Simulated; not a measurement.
Neutral neptunium, configuration [Rn] 5f4 6d1 7s2. All-electron calculation, scalar-relativistic Kohn-Sham, PBE, spin-unpolarised, spherical densities, point nucleus. Program: a radial shooting solver on a logarithmic mesh with Libxc functionals.

Unscreened Slater integrals over Kohn-Sham orbitals (cm^-1).

integral    value
F0(6d,6d)   61697
F2(6d,6d)   30989
F4(6d,6d)   20065
F0(6d,5f)   78611
F2(6d,5f)   24764
F4(6d,5f)   13147
G1(6d,5f)   16241
G3(6d,5f)   11416
G5(6d,5f)  8396.5
F0(6d,7s)   53873
G2(6d,7s)   21799
F0(6d,6p)   76209
F2(6d,6p)   32599
G1(6d,6p)   33336
G3(6d,6p)   20700
F0(5f,5f)  143380
F2(5f,5f)   69714
F4(5f,5f)   44962
F6(5f,5f)   32805
F0(5f,7s)   62583
G3(5f,7s)  4195.9
F0(5f,6p)  121540
F2(5f,6p)   55637
G2(5f,6p)   39884
G4(5f,6p)   28841
F0(7s,7s)   49536
F0(7s,6p)   61262
G1(7s,6p)  5664.8
F0(6p,6p)  110980
F2(6p,6p)   60553

Derived for the open shells (J is the average intra-shell exchange parameter used in DFT+U). 5f: F4/F2 = 0.645, F6/F2 = 0.471, J = (286 F2 + 195 F4 + 250 F6)/6435 = 5735 cm^-1. 6d: Racah B = F2/49 - 5 F4/441 = 404.9 cm^-1, C = 35 F4/441 = 1592 cm^-1, C/B = 3.93, F4/F2 = 0.648, J = (F2 + F4)/14 = 3647 cm^-1.

The calculation behind this took 0.2 s on one thread (processor not recorded).
